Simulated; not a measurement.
`CC(C)[O][Cd][F]`. The species carries charge 0 and has multiplicity 1. Cd: def2 effective core potential.

```xyz
13

C    -0.809   -0.484   -0.739
C    -0.141    0.128    0.480
C     0.262   -0.939    1.483
O     1.024    0.846    0.151
Cd    1.082    2.003   -1.428
F     1.289    3.176   -2.948
H    -1.693   -1.067   -0.467
H    -0.110   -1.144   -1.261
H    -1.143    0.295   -1.437
H    -0.867    0.799    0.967
H     0.960   -1.642    1.022
H    -0.611   -1.492    1.838
H     0.756   -0.479    2.340
```

Problem. List the harmonic frequencies (cm⁻¹, unscaled) at PBE0-D4/def2-TZVP. (Estimate.)

Solution. The calculation gave: 36, 79, 131, 165, 234, 281, 292, 393, 481, 560, 641, 848, 919, 937, 1002, 1154, 1169, 1182, 1359, 1366, 1391, 1399, 1467, 1470, 1485, 1494, 2956, 3008, 3049, 3087, 3120, 3128, 3141.

Problem. Is this a minimum?

Solution. Yes, all 33 modes are real.

Problem. Give the ideal-gas thermochemistry at 298.15 K and 1 bar (rigid rotor, harmonic oscillator; point group C1, symmetry number 1).

Solution. Zero-point energy 259.7 kJ/mol; H(298) − E = 284.1 kJ/mol; entropy 389.0 J/(mol·K), of which translation 174.3, rotation 118.4, vibration 96.3; G(298) − E = 168.1 kJ/mol. Modes under 100 cm⁻¹ are hindered rotations or soft bends, so the harmonic entropy is rough.

Wall-clock times of runs on this molecule (13 atoms): PBE0-D4/def2-TZVP relaxation, 32 s; PBE0-D4/def2-TZVP vibrational analysis, 3.6 min. They ran on 4 threads of Intel Xeon Platinum 8488C. The hosts were shared, and the program was a development build.
